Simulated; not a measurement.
Mulliken charges of CH4F2OSi2 (`O[SiH]1[SiH2]C1(F)F`) from PBE/def2-TZVPP (PBE0-D4/def2-TZVP geometry).

```csv
atom,x (Å),y (Å),z (Å),charge (e)
O1,-0.069,-1.670,-1.352,-0.331
Si2,-0.044,-0.828,0.044,0.328
Si3,1.268,1.316,0.665,-0.059
C4,-0.566,0.957,0.018,0.274
F5,-0.805,1.415,-1.260,-0.181
F6,-1.570,1.411,0.809,-0.161
H7,-0.162,-1.175,-2.169,0.206
H8,-0.317,-1.743,1.163,-0.022
H9,0.847,0.594,1.950,-0.032
H10,1.502,-0.328,0.135,-0.023
```

Question: By hand: the dipole of these point charges (1 e Å = 4.8032 D).

Answer: Σ q r = (0.089, -0.233, -0.012) e Å, of length 0.250 e Å = 1.20 D.

Question: How does the dipole of the full density compare? (Best estimate.)

Answer: Computed: (0.071, -0.326, -0.126) e Å, 1.71 D; the point charges give 0.70 times that, at 20° from its direction.

Point charges leave out the atoms' own dipoles, such as those of lone pairs, and Mulliken's split depends on the basis, so the two needn't agree.

Wall times of runs on this molecule (10 atoms): PBE0-D4/def2-TZVPP single point, 2 s; PBE0-D4/def2-TZVP relaxation, 28 s. They ran on 4 threads of AMD EPYC 9R45. The hosts were shared, and the program was a development build.
